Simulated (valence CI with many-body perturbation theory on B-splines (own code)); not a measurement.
# No XXI: E2, M1 decay

Method: relativistic CI+MBPT: four valence electrons over a frozen Dirac-Fock core [Xe] 4f14 5d10, a basis of 8 s, 8 p, 9 d, 9 f, 6 g, 3 h, 2 i functions for each j, with the one-electron correlation potential Σ1 (screened to all orders), the two-electron term Σ2, the three-electron term Σ3, Breit, model QED; selected single and double excitations, second order for the rest, scaled by the run's own slope (own B-spline code, finite nucleus).

No measured spectrum was set against this ion. As an estimate, terms of the open shell hold to a few per cent of their energy, and close levels can change places; configurations with another count of f electrons can be misplaced by thousands of cm⁻¹. Core correlation moves these levels by up to 16000 cm⁻¹, and in measured spectra 5 to 20 % of such shifts remained as error; rates that hang on mixing are uncertain with them.

Lines 1 to 50 of 53 in falling wavelength, among levels below 232300 cm⁻¹, chosen from the decays that carry over 1 % of a level's rate. Wavelengths and rates use the calculated energies, so an error of 2000 cm⁻¹ moves a line at 9151 Å by 18 % and its rate by three times that or more. Electric multipoles are in the length gauge, E1 and E2 with the static RPA response of the core. S is in atomic units (e²a₀⁴ for E2 and M2, e²a₀⁶ for E3), for M1 in squared Bohr magnetons. Weak lines are less certain than strong ones. Lines between different terms over intervals too small for the method are left out, as are lines whose strength nearly cancels. The highest levels of a list are the least certain.

Levels are named by their leading jj configuration (3d3/2^4 stands for four electrons in 3d with j = 3/2), which in mixed levels can hold well under half, so a name can repeat and another be missing. Letters in brackets count levels of one name in rising energy.

| λ vac (Å) | Upper | Lower | Type | A (s⁻¹) | S (a.u.) |
| --- | --- | --- | --- | --- | --- |
| 12220 | (5f5/2 5f7/2 6s^2) J=1 | (5f5/2 5f7/2 6s^2) J=2 | M1 | 5.52e+00 | 1.12e+00 |
| 9151 | (5f5/2^2 6s^2) J=2 | (5f5/2^2 6s^2) J=4 | E2 | 9.07e-04 | 2.60e-01 |
| 8969 | (5f5/2^2 5f7/2 6s) J=8 [a] | (5f5/2^2 5f7/2 6s) J=7 [a] | M1 | 3.97e+01 | 1.80e+01 |
| 7583 | (5f5/2^2 5f7/2 6s) J=8 [b] | (5f5/2^2 5f7/2 6s) J=7 [b] | M1 | 3.23e+01 | 8.89e+00 |
| 5853 | (5f5/2 5f7/2 6s^2) J=2 | (5f5/2 5f7/2 6s^2) J=3 | M1 | 3.41e+01 | 1.27e+00 |
| 5381 | (5f5/2 5f7/2 6s^2) J=1 | (5f5/2^2 6s^2) J=0 | M1 | 9.58e+01 | 1.66e+00 |
| 5239 | (5f5/2 5f7/2 6s^2) J=6 | (5f5/2 5f7/2 6s^2) J=5 | M1 | 1.07e+02 | 7.41e+00 |
| 4291 | (5f7/2^2 6s^2) J=6 | (5f5/2 5f7/2 6s^2) J=6 | M1 | 8.68e+01 | 3.30e+00 |
| 4223 | (5f5/2^2 5f7/2 6s) J=8 [b] | (5f5/2^2 5f7/2 6s) J=8 [a] | M1 | 1.73e+02 | 8.20e+00 |
| 4022 | (5f7/2 6s^2 6p1/2) J=3 | (5f5/2 6s^2 6p1/2) J=2 | M1 | 1.76e+02 | 2.96e+00 |
| 4017 | (5f5/2 5f7/2 6s^2) J=3 | (5f5/2^2 6s^2) J=2 | M1 | 3.02e+02 | 5.09e+00 |
| 3966 | (5f7/2^2 6s^2) J=2 | (5f5/2 5f7/2 6s^2) J=1 | M1 | 1.15e+02 | 1.33e+00 |
| 3442 | (5f5/2 5f7/2 6s^2) J=5 | (5f5/2^2 6s^2) J=4 | M1 | 5.40e+02 | 8.98e+00 |
| 3166 | (5f5/2^2 6s^2) J=0 | (5f5/2^2 6s^2) J=2 | E2 | 6.99e-01 | 1.99e-01 |
| 3126 | (5f7/2^2 6s^2) J=4 | (5f5/2 5f7/2 6s^2) J=3 | M1 | 3.80e+02 | 3.88e+00 |
| 3101 | (5f7/2^2 6s^2) J=4 | (5f5/2 5f7/2 6s^2) J=4 | M1 | 3.24e+02 | 3.23e+00 |
| 2994 | (5f7/2^2 6s^2) J=2 | (5f5/2 5f7/2 6s^2) J=2 | M1 | 4.61e+02 | 2.29e+00 |
| 2926 | (5f5/2 5f7/2^2 6s) J=7 [a] | (5f5/2^2 5f7/2 6s) J=6 [b] | M1 | 2.96e+02 | 4.13e+00 |
| 2871 | (5f5/2^2 5f7/2 6s) J=8 [b] | (5f5/2^2 5f7/2 6s) J=7 [a] | M1 | 2.24e+02 | 3.34e+00 |
| 2812 | (5f5/2 5f7/2 6s^2) J=4 | (5f5/2^2 6s^2) J=4 | M1 | 1.92e+02 | 1.43e+00 |
| 2792 | (5f5/2 5f7/2 6s^2) J=3 | (5f5/2^2 6s^2) J=4 | M1 | 1.91e+01 | 1.08e-01 |
| 2763 | (5f7/2 6s^2 6p1/2) J=3 | (5f5/2 6s^2 6p1/2) J=3 | M1 | 2.64e+01 | 1.44e-01 |
| 2581 | (5f7/2^2 6s^2) J=4 | (5f5/2 5f7/2 6s^2) J=5 | M1 | 5.29e+01 | 3.03e-01 |
| 2453 | (5f7/2 6s^2 6p1/2) J=4 | (5f5/2 6s^2 6p1/2) J=3 | M1 | 7.99e+02 | 3.93e+00 |
| 2382 | (5f5/2 5f7/2 6s^2) J=2 | (5f5/2^2 6s^2) J=2 | M1 | 3.70e+02 | 9.27e-01 |
| 2359 | (5f7/2^2 6s^2) J=6 | (5f5/2 5f7/2 6s^2) J=5 | M1 | 5.45e+02 | 3.45e+00 |
| 2042 | (5f5/2 6s^2 6p1/2) J=2 | (5f7/2^2 6s^2) J=2 | M1 | 1.02e+01 | 1.60e-02 |
| 1993 | (5f5/2 5f7/2 6s^2) J=1 | (5f5/2^2 6s^2) J=2 | M1 | 6.17e+01 | 5.43e-02 |
| 1981 | (5f7/2^2 6s^2) J=2 | (5f5/2 5f7/2 6s^2) J=3 | M1 | 2.28e+02 | 3.28e-01 |
| 1575 | (5f7/2^2 6s^2) J=0 | (5f5/2 5f7/2 6s^2) J=1 | M1 | 2.38e+03 | 3.44e-01 |
| 1354 | (5f7/2 6s^2 6p1/2) J=3 | (5f7/2^2 6s^2) J=2 | M1 | 3.90e+01 | 2.51e-02 |
| 1135 | (5f5/2 6s^2 6p1/2) J=3 | (5f5/2 5f7/2 6s^2) J=3 | M1 | 7.42e+00 | 2.81e-03 |
| 1131 | (5f5/2 6s^2 6p1/2) J=3 | (5f5/2 5f7/2 6s^2) J=4 | M1 | 1.63e+01 | 6.13e-03 |
| 1083 | (5f7/2 6s^2 6p1/2) J=3 | (5f7/2^2 6s^2) J=4 | M1 | 1.96e+01 | 6.46e-03 |
| 1078 | (5f5/2 6s^2 6p1/2) J=2 | (5f5/2^2 6s^2) J=0 | E2 | 2.06e+01 | 1.34e-01 |
| 1072 | (5f7/2 6s^2 6p1/2) J=4 | (5f7/2^2 6s^2) J=6 | E2 | 2.50e+01 | 2.84e-01 |
| 1010 | (5f7/2 6s^2 6p1/2) J=3 | (5f5/2 5f7/2 6s^2) J=1 | E2 | 3.74e+01 | 2.45e-01 |
| 932.4 | (5f7/2 6s^2 6p1/2) J=3 | (5f5/2 5f7/2 6s^2) J=2 | E2 | 7.34e+01 | 3.24e-01 |
| 932.4 | (5f7/2 6s^2 6p1/2) J=3 | (5f5/2 5f7/2 6s^2) J=2 | M1 | 3.43e+01 | 7.22e-03 |
| 884.8 | (5f5/2 6s^2 6p1/2) J=3 | (5f5/2^2 6s^2) J=2 | E2 | 4.76e+01 | 1.61e-01 |
| 857.8 | (5f7/2 6s^2 6p1/2) J=4 | (5f5/2 5f7/2 6s^2) J=6 | E2 | 2.04e+02 | 7.62e-01 |
| 806.8 | (5f5/2 6s^2 6p1/2) J=3 | (5f5/2^2 6s^2) J=4 | E2 | 4.55e+02 | 9.72e-01 |
| 806.8 | (5f5/2 6s^2 6p1/2) J=3 | (5f5/2^2 6s^2) J=4 | M1 | 8.49e+00 | 1.16e-03 |
| 804.3 | (5f7/2 6s^2 6p1/2) J=3 | (5f5/2 5f7/2 6s^2) J=3 | E2 | 1.87e+02 | 3.94e-01 |
| 804.1 | (5f5/2 6s^2 6p1/2) J=2 | (5f5/2^2 6s^2) J=2 | E2 | 3.50e+02 | 5.26e-01 |
| 802.6 | (5f7/2 6s^2 6p1/2) J=3 | (5f5/2 5f7/2 6s^2) J=4 | E2 | 1.86e+02 | 3.86e-01 |
| 775.8 | (5f7/2 6s^2 6p1/2) J=4 | (5f5/2 5f7/2 6s^2) J=3 | E2 | 6.33e+01 | 1.43e-01 |
| 774.2 | (5f7/2 6s^2 6p1/2) J=4 | (5f5/2 5f7/2 6s^2) J=4 | E2 | 1.23e+02 | 2.76e-01 |
| 762.8 | (5f7/2 6s^2 6p1/2) J=3 | (5f5/2 5f7/2 6s^2) J=5 | E2 | 1.88e+02 | 3.04e-01 |
| 739.2 | (5f5/2 6s^2 6p1/2) J=2 | (5f5/2^2 6s^2) J=4 | E2 | 5.48e+02 | 5.40e-01 |

The calculation behind this took 7.6 min on one thread of Intel Xeon at 2.3 GHz. The host was shared with other jobs, which can slow a run.
